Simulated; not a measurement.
Exchange energies: the exact (Fock) value of the Kohn-Sham orbitals and density-functional approximations, as 100 (|E| - |E exact|)/|E exact|, negative where the magnitude is too small. Species: Te4+ [Kr] 4d10 5s2; In3+ [Kr] 4d10; B2+ [He] 2s1. Calculated with a radial shooting solver on a logarithmic mesh with Libxc functionals: non-relativistic Kohn-Sham, exchange-only PBE, spin-polarised, spherical densities, point nucleus. Every spin shell is full or empty, so the densities are truly spherical. Functionals are evaluated on that one density, not self-consistently.

| functional | Te4+ | In3+ | B2+ |
|---|---|---|---|
| exact (hartree) | -167.566 | -153.107 | -3.21744 |
| LDA | -4.80 | -4.94 | -13.34 |
| PW91 | -0.01 | -0.04 | -0.92 |
| OPTX | +1.28 | +1.20 | -0.10 |
| WC | -0.85 | -0.91 | -3.28 |
| AM05 | -4.47 | -4.58 | -10.40 |
| SOGGA | -2.25 | -2.33 | -5.75 |
| G96 | +0.35 | +0.32 | -0.08 |
| APBE | +0.31 | +0.28 | +0.34 |
| r2SCAN | -0.11 | -0.11 | -0.10 |

Timing: 3 timed runs behind this took 0.09 to 0.24 s of wall time each, on one thread (processor not recorded).
